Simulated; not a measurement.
Computed with an electronic-structure code on PBE0-D4/def2-TZVP structures; ΔE is electronic, products minus reactants. CCSD(T)/CBS adds triple-zeta CCSD(T) − MP2 to the extrapolated MP2 energy (def2 sets, frozen cores). This one scheme is used for every species. Functionals use def2-TZVPP. B3LYP here is the variant with VWN-RPA as its local correlation; programs differ in this. Each species was taken in one conformer, which may not be the lowest.

Reaction (ligand exchange at the Si–N bond): `N[SiH]1C=N1` + CH₃OH → `CO[SiH]1C=N1` + NH₃

```
             level  ΔE (kcal/mol)  difference from CCSD(T)/CBS
            PBE-D4           -7.9                          0.6
         r2SCAN-D4           -8.7                         -0.2
           PBE0-D4           -7.7                          0.8
          B3LYP-D4           -8.8                         -0.3
           ωB97X-V           -8.3                          0.2
           ωB97M-V           -8.3                          0.2
            B2PLYP           -8.7                         -0.2
               PBE           -7.6                          0.9
            r2SCAN           -8.6                         -0.1
              PBE0           -7.4                          1.1
             B3LYP           -8.4                          0.1
     HF/def2-TZVPP           -8.4                          0.1
    MP2/def2-TZVPP           -8.8                         -0.3
SCS-MP2/def2-TZVPP           -8.9                         -0.4
   CCSD/def2-TZVPP           -8.6                         -0.1
CCSD(T)/def2-TZVPP           -8.9                         -0.4
     HF/def2-QZVPP           -8.5                          0.0
    MP2/def2-QZVPP           -8.6                         -0.1
SCS-MP2/def2-QZVPP           -8.7                         -0.2
      HF/CBS(def2)           -8.5                          0.0
     MP2/CBS(def2)           -8.4                          0.1
    CCSD/CBS(def2)           -8.3                          0.2
       CCSD(T)/CBS           -8.5                            0
```

Largest T1 diagnostic among the species: 0.013.

CCSD(T)/CBS has its own doubt, a few kJ/mol and more with outer-core shells, so smaller differences from it don't rank the levels.

Wall-clock times of runs on species here (4 to 10 atoms): PBE-D4/def2-TZVPP single point (4 runs), 1.1 to 2.5 s each on 2 to 4 threads; B3LYP-D4/def2-TZVPP single point (4 runs), 0.83 to 3.9 s each on 2 to 4 threads; B97M-V/def2-TZVPP single point (3 runs), 1.2 to 7.5 s each on 2 threads; MP2/def2-QZVPP single point (2 runs), 18 to 19 s each on 2 to 4 threads; PBE0-D4/def2-TZVP vibrational analysis (3 runs), 7.5 s to 1.7 min each on 2 threads; CCSD(T)/def2-QZVPP single point (2 runs), 10 to 87 s each on 2 threads. They ran on AMD EPYC 7R13 or Arm Neoverse V1 (where recorded). Some hosts were shared with other jobs. The program was a development build.
